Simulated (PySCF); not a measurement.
Static response to an electric field

Cu(THT)F, C4H8CuFS (singlet state).
Structure used (PBE0-D3(BJ)/def2-SVP), in Å, numbered top down from 1:
```xyz
15
C4H8CuFS angstrom
Cu    -1.5686   -0.7823   -1.9873
S     -1.4121   -0.7203    0.1802
C     -0.9150    1.0433    0.4538
C      0.5724    1.0271    0.7987
C      1.2019   -0.1730    0.1010
C      0.2986   -1.3533    0.4085
H     -1.5398    1.4558    1.2575
H     -1.1257    1.5939   -0.4718
H      1.0458    1.9759    0.5048
H      0.6989    0.9235    1.8887
H      1.2355   -0.0112   -0.9893
H      2.2308   -0.3594    0.4461
H      0.4368   -2.2140   -0.2587
H      0.3989   -1.6897    1.4518
F     -1.5913   -0.7924   -3.7401
```

Level: CAM-B3LYP/def2-SVPD (PySCF), static field, nuclei fixed, core orbitals frozen in the response. The polarisability tensor in these axes (au):

```
x   84.66  1.26  7.30
y    1.26 81.97  4.74
z    7.30  4.74 85.06
```

What are the eigenvalues, a third of the trace, and Δα (Δα² = ½Σ(αi − αj)² over the three pairs)?

Principal values 76.29, 81.64 and 93.76 au; mean 83.90 au = 12.43 Å³ = 13.83 × 10⁻⁴⁰ C²·m²/J; Δα = 15.51 au (18 % of the mean).

What is the dipole moment, and where does it point?

(2.96, 1.48, 7.70) D, 8.38 D in size, pointing from the negative to the positive side. Measured along this direction, the outermost atoms are F15 at the negative end and H10 at the positive end.

Give the eigenvalues of the traceless quadrupole moment Θ = ½Σq(3rr − r²1), origin at the centre of nuclear charge.

-20.96, 7.99, 12.97 D·Å. The values depend on the origin, since the dipole doesn't vanish. The electronic extent ⟨r²⟩ about the same centre is 1363 bohr², a root-mean-square distance of 2.11 Å for the 86 electrons.

Estimate the molar refractivity from the static electronic polarisability.

Lorentz–Lorenz: R = (4π/3)N_A α = 2.5225 cm³/(mol·Å³) × 12.43 Å³ = 31.4 cm³/mol, in the limit of long wavelengths.

Find the Langevin capture rate constant for NH4+ (18.034 u) meeting this molecule (169.963 u), k = 2.342 × 10⁻⁹ cm³/s × √(α in Å³ / reduced mass in u).

The reduced mass is 16.30 u, so k = 2.05 × 10⁻⁹ cm³/s. The formula leaves out the permanent dipole, which adds to the capture rate.

Rayleigh depolarisation ratio (linearly polarised light, static tensor)?

ρ = 3Δα²/(45ᾱ² + 4Δα²) = 721.3/(316739 + 961.7) = 0.00227.

Isolated species at its PBE0-D3(BJ)/def2-SVP geometry, gas phase.

The TDDFT CAM-B3LYP/def2-SVPD run behind this (15 atoms in its input) took 95 s of wall time on one thread of Arm Neoverse V1, with a peak memory of 1.2 GiB. The host was shared, so the time is rough.
